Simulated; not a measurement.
Start from `CO[Si](F)(Cl)Cl` and change one atom or group to get `C=C[Si](F)(Cl)Cl`.

PBE0-D4/def2-TZVP geometries, multiplicity 1. Each molecule was computed in one conformer, which needn't be the lowest.

```csv
property,`CO[Si](F)(Cl)Cl`
HOMO–LUMO gap (PBE0/def2-TZVPP) / eV,9.74
HOMO energy (B3LYP/def2-TZVPP) / eV,-8.95
HOMO energy (PBE/def2-TZVPP) / eV,-7.59
LUMO energy (PBE0/def2-TZVPP) / eV,0.52
LUMO energy (ωB97M-V/def2-TZVPP) / eV,2.46
HOMO energy (ωB97M-V/def2-TZVPP) / eV,-11.59
```

Task: Give the same properties after the change, and the shifts. (An estimate is asked.)

Result: Computed: 
| property | `C=C[Si](F)(Cl)Cl` | shift |
| --- | --- | --- |
| HOMO–LUMO gap (PBE0/def2-TZVPP) / eV | 7.49 | -2.25 |
| HOMO energy (B3LYP/def2-TZVPP) / eV | -8.40 | 0.55 |
| HOMO energy (PBE/def2-TZVPP) / eV | -7.48 | 0.11 |
| LUMO energy (PBE0/def2-TZVPP) / eV | -1.17 | -1.69 |
| LUMO energy (ωB97M-V/def2-TZVPP) / eV | 0.98 | -1.48 |
| HOMO energy (ωB97M-V/def2-TZVPP) / eV | -10.90 | 0.69 |

With PBE0 the HOMO rises by 0.54 eV and the LUMO falls by 1.69 eV, so the gap narrows by about 2.23 eV. PBE moves the HOMO by 0.11 eV and ωB97M-V by 0.69 eV.

B3LYP here is the variant with VWN-RPA as its local correlation; programs differ in this.

Positive LUMOs are unbound, so they and the gaps depend on the basis.

Wall-clock times of runs on species here (9 atoms): PBE0-D4/def2-TZVPP single point (2 runs), 2.4 to 2.9 s each; B97M-V/def2-TZVPP single point (2 runs), 4.8 to 5.5 s each; PBE0-D4/def2-TZVP relaxation (2 runs), 23 to 25 s each; PBE0-D4/def2-TZVP vibrational analysis (2 runs), 1.7 to 2 min each. They ran on 4 threads of Intel Xeon 6975P-C (where recorded). Some hosts were shared with other jobs. The program was a development build.
